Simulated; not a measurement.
(2-cyanopyrimidin-4-yl)boronic acid (C₅H₄BN₃O₂), SMILES N#Cc1nccc(B(O)O)n1.

Coordinates come from a PBE0-D3(BJ)/def2-SVP optimisation. One conformer was computed; it need not be the lowest.

Two levels are set side by side: PBE-D3(BJ)/def2-SVP and PBE0-D3(BJ)/def2-SVP. Each state was relaxed at each level; gas phase, no zero-point terms. Differences are taken from unrounded values.

```json
[
 {"quantity": "ionisation energy, vertical (eV)", "PBE0-D3(BJ)": "10.24"},
 {"quantity": "ionisation energy, adiabatic (eV)", "PBE0-D3(BJ)": "9.61"},
 {"quantity": "ionisation energy, four-point λ (meV)", "PBE0-D3(BJ)": "1391"},
 {"quantity": "electron affinity, vertical (eV)", "PBE0-D3(BJ)": "0.76"},
 {"quantity": "electron affinity, adiabatic (eV)", "PBE0-D3(BJ)": "1.00"},
 {"quantity": "electron affinity, four-point λ (meV)", "PBE0-D3(BJ)": "487"},
 {"quantity": "T1 energy, vertical (eV)", "PBE0-D3(BJ)": "3.66"},
 {"quantity": "T1 energy, adiabatic (eV)", "PBE0-D3(BJ)": "3.12"},
 {"quantity": "T1 energy, four-point λ (meV)", "PBE0-D3(BJ)": "1322"}
]
```

### Question
What does PBE-D3(BJ) give, and how far is it from PBE0-D3(BJ)? (The exact figures need the calculation; the answer reports its results.)

### Answer

```tsv
quantity	PBE-D3(BJ)	PBE-D3(BJ) minus PBE0-D3(BJ)
ionisation energy, vertical (eV)	9.62	-0.62
ionisation energy, adiabatic (eV)	9.06	-0.55
ionisation energy, four-point λ (meV)	1258	-133
electron affinity, vertical (eV)	0.82	0.06
electron affinity, adiabatic (eV)	1.02	0.02
electron affinity, four-point λ (meV)	400	-87
T1 energy, vertical (eV)	3.19	-0.47
T1 energy, adiabatic (eV)	2.71	-0.41
T1 energy, four-point λ (meV)	1128	-194
```

PBE spreads the added charge or spin over more of the molecule, so the geometry relaxes less. Differences between two approximate levels are no errors against the true value.
